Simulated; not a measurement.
Input (B3LYP-D3(BJ)/def2-TZVP):

Input:
```yaml
crystal:
  periodic: [false, false, false]
  atoms:
    - {symbol: Na, position_ang: [-0.63922233, -0.48601573, -0.51518672]}
    - {symbol: O, position_ang: [0.71161054, 0.53681843, 0.57326082]}
    - {symbol: H, position_ang: [1.33856133, 1.05162562, 1.08096734]}
basis:
  gaussian:
    orbitals: def2-TZVP
hamiltonian:
  xc: b3lyp
  dispersion: d3bj
total_charge: -1
magnetization: {spin_polarized: true, initial_magnetization: 1}
phonons: {temperatures: {t_min: 298.15, t_max: 298.15, t_step: 100}}
```

Output:

```
WARN dft: RAYON_NUM_THREADS=1 ignored (pool sized by the plan → 1); use --threads N
Functional definition: B3LYP
integrals: 0.01 GiB planned
472 factors; their error is unknown
mean field: 0.19 GiB planned
mean field evaluation 1: about -6465.7832 eV, gradient 4.8e1 eV
mean field evaluation 2: about -6440.3760 eV, gradient 1.0e2 eV
mean field evaluation 4: about -6480.9659 eV, gradient 9.2e0 eV
mean field evaluation 8: about -6481.4857 eV, gradient 7.4e-2 eV
mean field evaluation 16: about -6481.5102 eV, gradient 4.4e-5 eV
mean field -6481.51016077 eV, -238.1911050828 hartree, gradient 5.1e-5 eV, S^2 0.750162; 2 other end points of the search recorded, 0 dependent functions left out
the calculation of the forces begins
reference -6481.51035194 eV, -238.1911121083 hartree; 11, 10 occupied and 58, 59 virtual orbitals, 472 factors
these checks for a lower state are left out or cut short: stability, starts, cluster_reference, orbital_swaps, neighbouring_geometries, increment
integrals: 0.01 GiB planned
472 factors; their error is unknown
mean field: 0.19 GiB planned
mean field evaluation 32: about -6481.5101 eV, gradient 2.7e-2 eV
mean field -6481.51013075 eV, -238.1911039798 hartree, gradient 2.1e-6 eV, S^2 0.750162; 0 other end points of the search recorded, 0 dependent functions left out
the calculation of the forces begins
reference -6481.51032175 eV, -238.1911109987 hartree; 11, 10 occupied and 58, 59 virtual orbitals, 472 factors
these checks for a lower state are left out or cut short: stability, starts, cluster_reference, orbital_swaps, neighbouring_geometries, increment
integrals: 0.01 GiB planned
472 factors; their error is unknown
mean field: 0.19 GiB planned
mean field -6481.51015429 eV, -238.1911048449 hartree, gradient 1.9e-6 eV, S^2 0.750163; 0 other end points of the search recorded, 0 dependent functions left out
the calculation of the forces begins
reference -6481.51034565 eV, -238.1911118770 hartree; 11, 10 occupied and 58, 59 virtual orbitals, 472 factors
these checks for a lower state are left out or cut short: stability, starts, cluster_reference, orbital_swaps, neighbouring_geometries, increment
integrals: 0.01 GiB planned
472 factors; their error is unknown
mean field: 0.19 GiB planned
mean field -6481.51016255 eV, -238.1911051484 hartree, gradient 1.9e-6 eV, S^2 0.750162; 0 other end points of the search recorded, 0 dependent functions left out
the calculation of the forces begins
reference -6481.51035380 eV, -238.1911121766 hartree; 11, 10 occupied and 58, 59 virtual orbitals, 472 factors
these checks for a lower state are left out or cut short: stability, starts, cluster_reference, orbital_swaps, neighbouring_geometries, increment
integrals: 0.01 GiB planned
472 factors; their error is unknown
mean field: 0.19 GiB planned
mean field -6481.51015253 eV, -238.1911047802 hartree, gradient 1.3e-6 eV, S^2 0.750162; 0 other end points of the search recorded, 0 dependent functions left out
the calculation of the forces begins
reference -6481.51034363 eV, -238.1911118030 hartree; 11, 10 occupied and 58, 59 virtual orbitals, 472 factors
these checks for a lower state are left out or cut short: stability, starts, cluster_reference, orbital_swaps, neighbouring_geometries, increment
integrals: 0.01 GiB planned
472 factors; their error is unknown
mean field: 0.19 GiB planned
mean field evaluation 64: about -6481.5100 eV, gradient 1.0e-6 eV
mean field -6481.51002787 eV, -238.1911001989 hartree, gradient 1.0e-6 eV, S^2 0.750162; 0 other end points of the search recorded, 0 dependent functions left out
the calculation of the forces begins
reference -6481.51021916 eV, -238.1911072287 hartree; 11, 10 occupied and 58, 59 virtual orbitals, 472 factors
these checks for a lower state are left out or cut short: stability, starts, cluster_reference, orbital_swaps, neighbouring_geometries, increment
integrals: 0.01 GiB planned
472 factors; their error is unknown
mean field: 0.19 GiB planned
mean field -6481.51002410 eV, -238.1911000604 hartree, gradient 1.3e-6 eV, S^2 0.750162; 0 other end points of the search recorded, 0 dependent functions left out
the calculation of the forces begins
reference -6481.51021516 eV, -238.1911070816 hartree; 11, 10 occupied and 58, 59 virtual orbitals, 472 factors
these checks for a lower state are left out or cut short: stability, starts, cluster_reference, orbital_swaps, neighbouring_geometries, increment
integrals: 0.01 GiB planned
472 factors; their error is unknown
mean field: 0.19 GiB planned
mean field -6481.51013259 eV, -238.1911040472 hartree, gradient 9.7e-7 eV, S^2 0.750162; 0 other end points of the search recorded, 0 dependent functions left out
the calculation of the forces begins
reference -6481.51032371 eV, -238.1911110709 hartree; 11, 10 occupied and 58, 59 virtual orbitals, 472 factors
these checks for a lower state are left out or cut short: stability, starts, cluster_reference, orbital_swaps, neighbouring_geometries, increment
integrals: 0.01 GiB planned
472 factors; their error is unknown
mean field: 0.19 GiB planned
mean field -6481.51013479 eV, -238.1911041282 hartree, gradient 8.0e-7 eV, S^2 0.750162; 0 other end points of the search recorded, 0 dependent functions left out
the calculation of the forces begins
reference -6481.51032601 eV, -238.1911111555 hartree; 11, 10 occupied and 58, 59 virtual orbitals, 472 factors
these checks for a lower state are left out or cut short: stability, starts, cluster_reference, orbital_swaps, neighbouring_geometries, increment
integrals: 0.01 GiB planned
472 factors; their error is unknown
mean field: 0.19 GiB planned
mean field -6481.51005464 eV, -238.1911011826 hartree, gradient 1.3e-6 eV, S^2 0.750162; 0 other end points of the search recorded, 0 dependent functions left out
the calculation of the forces begins
reference -6481.51024587 eV, -238.1911082104 hartree; 11, 10 occupied and 58, 59 virtual orbitals, 472 factors
these checks for a lower state are left out or cut short: stability, starts, cluster_reference, orbital_swaps, neighbouring_geometries, increment
integrals: 0.01 GiB planned
472 factors; their error is unknown
mean field: 0.19 GiB planned
mean field evaluation 96: about -6481.5100 eV, gradient 6.0e-5 eV
mean field -6481.51003487 eV, -238.1911004560 hartree, gradient 1.3e-6 eV, S^2 0.750162; 0 other end points of the search recorded, 0 dependent functions left out
the calculation of the forces begins
reference -6481.51022598 eV, -238.1911074792 hartree; 11, 10 occupied and 58, 59 virtual orbitals, 472 factors
these checks for a lower state are left out or cut short: stability, starts, cluster_reference, orbital_swaps, neighbouring_geometries, increment
integrals: 0.01 GiB planned
472 factors; their error is unknown
mean field: 0.19 GiB planned
mean field -6481.51013319 eV, -238.1911040694 hartree, gradient 1.5e-6 eV, S^2 0.750162; 0 other end points of the search recorded, 0 dependent functions left out
the calculation of the forces begins
reference -6481.51032434 eV, -238.1911110939 hartree; 11, 10 occupied and 58, 59 virtual orbitals, 472 factors
these checks for a lower state are left out or cut short: stability, starts, cluster_reference, orbital_swaps, neighbouring_geometries, increment
integrals: 0.01 GiB planned
472 factors; their error is unknown
mean field: 0.19 GiB planned
mean field -6481.51014102 eV, -238.1911043569 hartree, gradient 1.7e-6 eV, S^2 0.750162; 0 other end points of the search recorded, 0 dependent functions left out
the calculation of the forces begins
reference -6481.51033222 eV, -238.1911113834 hartree; 11, 10 occupied and 58, 59 virtual orbitals, 472 factors
Total energy: -6481.54578823 eV, -238.1924143681 hartree
Atom 0 at    -0.639222    -0.486016    -0.515187 Å, force    -0.000446    -0.000349    -0.000360 eV/Å
Atom 1 at     0.711611     0.536818     0.573261 Å, force     0.000291     0.000246     0.000236 eV/Å
Atom 2 at     1.338561     1.051626     1.080967 Å, force     0.000155     0.000103     0.000124 eV/Å
Dipole moment:     0.595441     0.465477     0.480707 e Å
Vibrations: 4.00 9.52 469.03 3873.58 cm⁻¹, zero-point energy 0.270046 eV
```

The two lowest modes are the bends of the nearly linear NaOH⁻ doublet. They lie at the noise level of the force constants (rigid motions come out at up to 4.8i cm⁻¹), so their values and splitting mean only that the bend is very flat at this geometry and level, in a basis with no added diffuse functions.
